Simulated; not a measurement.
Values are calculated unless marked as measured or tabulated.
Correlation energies from several functionals, in hartree. Species: Ac3+ [Rn]; Tc2+ [Kr] 4d5; Cu [Ar] 3d10 4s1; Cu [Ar] 3d10 4s1; Lr2+ [Rn] 5f14 7s1. Level of theory: non-relativistic Kohn-Sham, exchange-only LDA, spin-polarised, spherical densities, point nucleus (a radial shooting solver on a logarithmic mesh with Libxc functionals). Every spin shell is full or empty, so the densities are truly spherical. Functionals are evaluated on that one density, not self-consistently.

| functional | Ac3+ | Tc2+ | Cu | Cu | Lr2+ |
|---|---|---|---|---|---|
| PW92 | -9.1849 | -3.8566 | -2.5403 | -2.5403 | -11.004 |
| VWN5 | -9.2211 | -3.8745 | -2.5524 | -2.5524 | -11.047 |
| Wigner | -4.6731 | -2.0890 | -1.5117 | -1.5117 | -5.4787 |
| PBEsol | -6.0635 | -2.3911 | -1.5359 | -1.5359 | -7.3744 |
| LYP | -4.7391 | -2.0246 | -1.3673 | -1.3673 | -5.6491 |
| P86 | -6.0948 | -2.3822 | -1.5213 | -1.5213 | -7.4133 |
| PW91 | -5.8187 | -2.2805 | -1.4530 | -1.4530 | -7.0890 |
| OP (B88) | -4.6586 | -1.9586 | -1.3161 | -1.3161 | -5.5718 |
| TPSS | -5.4207 | -2.1033 | -1.3405 | -1.3405 | -6.6224 |
| revTPSS | -5.4635 | -2.1293 | -1.3633 | -1.3633 | -6.6674 |
| r2SCAN | -5.4692 | -2.1126 | -1.3705 | -1.3705 | -6.7014 |
| Tao-Mo | -5.3068 | -2.0223 | -1.2743 | -1.2743 | -6.5107 |

Timing: 5 timed runs behind this took 0.27 to 0.51 s of wall time each (median 0.27 s), on one thread (processor not recorded).
